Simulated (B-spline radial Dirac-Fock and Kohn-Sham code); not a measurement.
**Form factor and incoherent scattering function of Md⁶⁷⁺**

System: mendelevium as Md⁶⁷⁺, [Ar] 3d10 4s2 4p4.

Model: configuration-average Dirac-Fock orbitals. Program: an atomic code on a B-spline grid. f₀ is the Fourier transform of the spherical electron density, S the Waller-Hartree incoherent function, and s = sin θ/λ. The electron scattering factor follows from the Mott-Bethe formula f_e = 0.023934 Å⁻¹·(Z − f₀)/s².

```csv
s (Å⁻¹),f₀,S,f_e (Å)
0,34.000,0.000,–
0.04,33.991,0.010,1002.377
0.05,33.985,0.015,641.572
0.06,33.979,0.022,445.579
0.08,33.962,0.039,250.700
0.11,33.929,0.073,132.668
0.14,33.885,0.119,81.956
0.18,33.810,0.195,49.634
0.23,33.691,0.317,30.453
0.3,33.477,0.534,17.957
0.38,33.168,0.843,11.243
0.49,32.637,1.363,6.815
0.63,31.802,2.157,4.173
0.81,30.509,3.331,2.571
1.04,28.600,4.959,1.602
1.35,25.804,7.166,0.988
1.73,22.422,9.678,0.628
2.23,18.543,12.540,0.397
2.87,14.711,15.524,0.251
3.69,11.133,18.578,0.158
4.76,7.934,21.815,0.098
6.12,5.783,24.974,0.061
7.88,4.619,27.692,0.037
```

f₀ starts at the number of electrons, 34, and has fallen to half at s ≈ 2.49 Å⁻¹. The sum of ⟨r²⟩ over the electrons is 0.8003 bohr². For an ion f_e diverges as s goes to zero, because of the net charge.

Values without a named source are computed, but for edge energies of neutral atoms, which are taken from tables.
